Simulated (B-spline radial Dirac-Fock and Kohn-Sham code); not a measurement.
## Cross section and asymmetry of the 4f5/2 subshell of Fr⁺

System: Fr⁺, [Xe] 4f14 5d10 6s2 6p6. The computed 4f5/2 threshold is 270.9 eV; without correlation, outer thresholds are uncertain by 1 to 2 eV.

Calculated with a radial B-spline solver, using a relativistic central-field model (Hartree-Slater potential of the initial state, Latter tail, multipole expansion of the photon field, Dirac-Fock thresholds). Interchannel coupling and autoionising resonances are not included, so magnitudes near threshold are approximate.

```tsv
kinetic energy (eV)	σ (Mb)	β
1.5	0.111	0.16
1.9	0.110	0.15
2.3	0.109	0.15
2.9	0.108	0.15
3.7	0.106	0.16
4.6	0.104	0.17
5.7	0.102	0.19
7.2	0.100	0.23
9.0	0.0986	0.29
11.2	0.0975	0.41
14.0	0.0980	0.60
17.5	0.102	0.91
21.9	0.113	1.33
27.4	0.137	1.75
34.2	0.185	1.98
42.8	0.268	1.90
53.5	0.405	1.61
66.9	0.624	1.22
83.7	0.937	0.86
104.7	1.28	0.58
130.9	1.59	0.41
163.6	1.79	0.33
204.6	1.84	0.31
255.8	1.76	0.35
319.9	1.57	0.43
400.0	1.31	0.53
```

The cross section has a minimum of 0.098 Mb near 11 eV kinetic energy. Its largest value, 1.84 Mb, lies 205 eV above threshold. β ranges from 0.15 (at 2.3 eV) to 1.98.
